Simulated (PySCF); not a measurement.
Fr⁶⁵⁺ (francium, charge +65): UHF calculation

Configuration: [Ar] 3d4, high-spin 5D determinant. Calculation: PySCF 2.14, in an even-tempered Gaussian basis (17 s from 20 bohr⁻², ratio 2.5; 13 p from 26 bohr⁻², ratio 2.5; 7 d from 26 bohr⁻², ratio 2.5; 4 f from 92 bohr⁻², ratio 2.7; 3 g from 140 bohr⁻², ratio 2.7); scalar relativity by spin-free X2C-1e.

```
Total energy                                                  : -19830.759092 hartree
One-electron energy                                           : -21997.6939 hartree
Hartree (Coulomb) energy                                      : 2423.3759 hartree
Exchange energy                                               : -256.4411 hartree
⟨S²⟩                                                          : 6.0001
⟨L²⟩                                                          : 6.001
Sum of ⟨r⟩                                                    : 2.264 bohr
Sum of ⟨r²⟩                                                   : 0.3392 bohr²
Traceless quadrupole moment −½Σ⟨3z² − r²⟩ along its main axis : -0.00607 e·bohr²
```

```
shell  electrons  mean orbital energy (hartree)  spread (hartree)  rms radius, mean of both spins (bohr)
 1s α          1                    -3916.84351                 0                                 0.0166
 1s β          1                    -3916.81084                 0                                 0.0166
 2s α          1                     -864.33234                 0                                 0.0667
 2s β          1                     -862.72793                 0                                 0.0667
 2p α          3                     -761.90917           0.09904                                 0.0620
 2p β          3                     -760.20036           0.41888                                 0.0620
 3s α          1                     -329.15517                 0                                  0.164
 3s β          1                     -327.17561                 0                                  0.164
 3p α          3                     -299.12650           0.20940                                  0.166
 3p β          3                     -296.75342           0.50733                                  0.166
 3d α          4                     -273.20263           0.52782                                  0.148
```

Spin-orbit coupling is strong in this species (close to jj coupling), so the high-spin LS determinant is a model state, not a physical level.

Densities and radii are taken from the X2C orbitals without a picture-change correction, which distorts them close to the nucleus.

Spin-orbit constants ζ (cm⁻¹) from the X2C one-electron operator on these orbitals: bare nucleus, nucleus screened by l(l+1)(2l+1)/3 electrons, and screened by the Breit-Pauli mean field of the electrons.

```tsv
shell	bare	screened nucleus	mean field
2p	14250000	13920000	13830000
3p	3667000	3582000	3561000
3d	573700	507700	503300
```

To first order the Landé constant is A = 125800 cm⁻¹, so the lowest level has J = 0 and lies 93.6 eV below the centre of the term. This holds in LS coupling only, and this species is close to jj coupling.
